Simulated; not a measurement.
Initial-state core-level shifts of neutral flerovium when its valence configuration changes from [Rn] 5f14 6d10 7s2 7p2. All-electron calculation, scalar-relativistic Kohn-Sham, BLYP, spin-polarised, spherical densities, point nucleus; open shells are filled with parallel spins first (spin-orbit coupling, left out, can overturn this in heavy ions). Program: a radial shooting solver on a logarithmic mesh with Libxc functionals. Shifts are changes of the shell-averaged eigenvalues in eV (positive: less bound).

| valence | 2s | 2p | 4d | 6s |
|---|---|---|---|---|
| 5f12 6d10 7s2 7p4 | -29.439 | -29.519 | -30.043 | -18.344 |
| 5f14 6d8 7s2 7p4 | -9.377 | -9.382 | -9.216 | -8.834 |
| 5f14 6d7 7s2 7p5 | -14.174 | -14.182 | -13.907 | -13.260 |
| 5f14 6d10 7s1 7p3 | -2.135 | -2.130 | -2.155 | -2.137 |
| 5f13 6d10 7s1 7p4 | -16.760 | -16.793 | -17.099 | -11.361 |
| 5f14 6d10 7s1.5 7p2.5 | -1.096 | -1.094 | -1.106 | -1.097 |
| 5f14 6d9 7s2 7p3 | -4.550 | -4.552 | -4.479 | -4.314 |
| 5f13.5 6d10 7s1 7p3.5 | -9.407 | -9.421 | -9.591 | -6.750 |
| 5f14 6d9 7s1 7p4 | -6.891 | -6.888 | -6.834 | -6.631 |

Time and hardware: 10 timed runs behind this needed 0.4 to 0.44 s of wall time each (median 0.41 s), on one thread (processor not recorded).
